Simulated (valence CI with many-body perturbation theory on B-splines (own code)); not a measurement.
**Bh74+: what each term of the Hamiltonian does**

Calculated by valence CI with perturbative core correlation (CI+MBPT): five valence electrons over a frozen Dirac-Fock core [Ar] 3d10, radial functions for each j: 9 s, 9 p, 8 d, 6 f, 3 g, 1 h, with the one-electron correlation potential Σ1, the two-electron term Σ2, the three-electron term Σ3, Breit, model QED; selected CI, second order for the rest (own B-spline code, finite nucleus).

No measured spectrum was set against this ion. As an estimate, large intervals hold to a few tenths of a per cent, small ones and those within an open d or f shell to about a per cent. Among the levels kept, up to 560 cm⁻¹ of a level comes from second order outside the variational space, and about a tenth of that is noise between levels of different J, which matters for small intervals.

Each rung adds one term. CI alone is the Dirac-Coulomb CI over the frozen core; QED comes last and gives the full result, which names the levels. Energies are above (4s^2 4p1/2^2 4p3/2) J=3/2 on the same rung, in eV.

Levels are named by their leading jj configuration (3d3/2^4 stands for four electrons in 3d with j = 3/2), which in mixed levels can hold well under half, so a name can repeat and another be missing. Letters in brackets count levels of one name in rising energy.

```
                             Level  CI alone
        (4s^2 4p1/2^2 4d3/2) J=3/2     281.2
        (4s^2 4p1/2^2 4d5/2) J=5/2     432.1
        (4s^2 4p1/2 4p3/2^2) J=3/2     719.8
        (4s^2 4p1/2 4p3/2^2) J=5/2     725.1
        (4s^2 4p1/2^2 4f5/2) J=5/2     736.0
        (4s^2 4p1/2 4p3/2^2) J=1/2     740.1
        (4s^2 4p1/2^2 4f7/2) J=7/2     780.9
        (4s 4p1/2^2 4p3/2^2) J=5/2     918.7
        (4s 4p1/2^2 4p3/2^2) J=1/2     944.8
        (4s 4p1/2^2 4p3/2^2) J=3/2     946.9
(4s^2 4p1/2 4p3/2 4d3/2) J=5/2 [a]     998.9
(4s^2 4p1/2 4p3/2 4d3/2) J=3/2 [a]    1000.7
(4s^2 4p1/2 4p3/2 4d3/2) J=1/2 [a]    1000.5
    (4s^2 4p1/2 4p3/2 4d3/2) J=7/2    1008.5
(4s^2 4p1/2 4p3/2 4d3/2) J=5/2 [b]    1034.7
(4s^2 4p1/2 4p3/2 4d3/2) J=3/2 [b]    1039.3
```

Question: What do these energies become with core correlation, Breit and QED?

Answer: (4s^2 4p1/2^2 4d3/2) J=3/2 278.6 (-2.65); (4s^2 4p1/2^2 4d5/2) J=5/2 427.2 (-4.89); (4s^2 4p1/2 4p3/2^2) J=3/2 713.7 (-6.16); (4s^2 4p1/2 4p3/2^2) J=5/2 718.7 (-6.43); (4s^2 4p1/2^2 4f5/2) J=5/2 729.4 (-6.66); (4s^2 4p1/2 4p3/2^2) J=1/2 733.8 (-6.32); (4s^2 4p1/2^2 4f7/2) J=7/2 773.3 (-7.64); (4s 4p1/2^2 4p3/2^2) J=5/2 911.8 (-6.94); (4s 4p1/2^2 4p3/2^2) J=1/2 937.6 (-7.18); (4s 4p1/2^2 4p3/2^2) J=3/2 939.2 (-7.68); (4s^2 4p1/2 4p3/2 4d3/2) J=5/2 [a] 989.9 (-9.05); (4s^2 4p1/2 4p3/2 4d3/2) J=3/2 [a] 991.7 (-9.02); (4s^2 4p1/2 4p3/2 4d3/2) J=1/2 [a] 991.7 (-8.77); (4s^2 4p1/2 4p3/2 4d3/2) J=7/2 999.1 (-9.40); (4s^2 4p1/2 4p3/2 4d3/2) J=5/2 [b] 1024.4 (-10.27); (4s^2 4p1/2 4p3/2 4d3/2) J=3/2 [b] 1028.8 (-10.52).

Question: How does the ionisation energy move along the ladder, and which term matters most?

Answer: CI alone 5833.6, + Σ1 5835.3, + Σ2 5836.1, + Σ3 5835.6, + Breit 5829.7, + QED 5828.5 eV. The largest step is Breit, -5.9 eV. NIST lists 5830 ± 90 eV (theoretical).

The run behind this took 5.8 min of wall time on one thread of AMD EPYC 7R43 (Zen 3). The host was shared, so the time is rough.
